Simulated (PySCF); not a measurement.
A side-by-side comparison of computed properties.

First species: C7H8O.
InChI=1S/C7H8O/c8-6-2-5-7-3-1-4-7/h6-7H,1,3-4H2

Second species: C5H4N2S.
Cartesian coordinates in Å at the GFN2-xTB level; atoms count from 1:
```
atom  x, y, z in Å
C1    -2.8049   -0.1148    0.1752
C2    -1.3636   -0.1216    0.1715
C3    -0.1601   -0.1258    0.1666
C4     1.2449   -0.1216    0.1500
C5     2.0577    0.5738   -0.7885
N6     3.3373    0.4085   -0.5771
S7     3.5384   -0.5587    0.7170
N8     1.9703   -0.7864    1.0347
H9    -3.1807   -0.5157   -0.7660
H10   -3.1712    0.9044    0.2967
H11   -3.1773   -0.7261    0.9964
H12    1.7104    1.1832   -1.6025
```

Levels: PBE0/def2-SVPD for dipole moment, HOMO energy, LUMO energy, HOMO–LUMO gap, static isotropic polarisability and electronic spatial extent ⟨r²⟩ about the centre of nuclear charge; TDDFT PBE0/def2-SVPD for lowest singlet excitation; TDA PBE0/def2-SVPD for lowest triplet excitation (Tamm–Dancoff); GFN2-xTB for rotational constant A and rotational constant C. Geometries: GFN2-xTB. All species are isolated and taken at one optimised geometry, non-relativistic unless stated. Electronic properties by PySCF.

(1) Which of the two has the higher ⟨r²⟩, and by how much?

(2) Which of the two has the higher S1 energy, and by how much?

(3) Which has the higher HOMO energy?

(4) Which has the higher dipole moment?

(5) Which has the higher T1 energy?

(6) Which has the higher static isotropic polarisability?

(7) Which of the two has the higher rotational constant C, and by how much?

(8) Which of the two has the higher rotational constant A, and by how much?

## Answers

(1) The second: 1435 bohr² against 1397 bohr², a difference of 38 bohr².

(2) The second: 4.75 eV against 3.81 eV, a difference of 0.94 eV.

(3) The second: -7.20 eV against -7.80 eV, a difference of 0.60 eV.

(4) The first: 4.29 D against 2.70 D, a difference of 1.59 D.

(5) The second: 3.37 eV against 3.20 eV, a difference of 0.17 eV.

(6) The second: 93.7 au against 86.3 au, a difference of 7.4 au.

(7) The first: 0.830 GHz against 0.752 GHz, a difference of 0.078 GHz.

(8) The second: 7.488 GHz against 6.416 GHz, a difference of 1.072 GHz.

On the first: In wavenumbers S1 is 30800 cm⁻¹ (1 eV = 8065.54 cm⁻¹). S1 lies 2.17 eV below the HOMO–LUMO gap; its leading configuration is HOMO→LUMO, weight 0.98.

On the second: The polarisability is 13.88 Å³ as a volume (1 au = 0.148185 Å³), or 1.46 au for each of the 64 electrons.

One conformer stands for the species.

Time and hardware: of two timed runs behind this (TDDFT PBE0/def2-SVPD; inputs of 12 to 16 atoms), the shorter took 45 s of wall time and the longer 80 s, on one thread of Arm Neoverse V1 (where recorded). Some hosts were shared, so the times are rough.
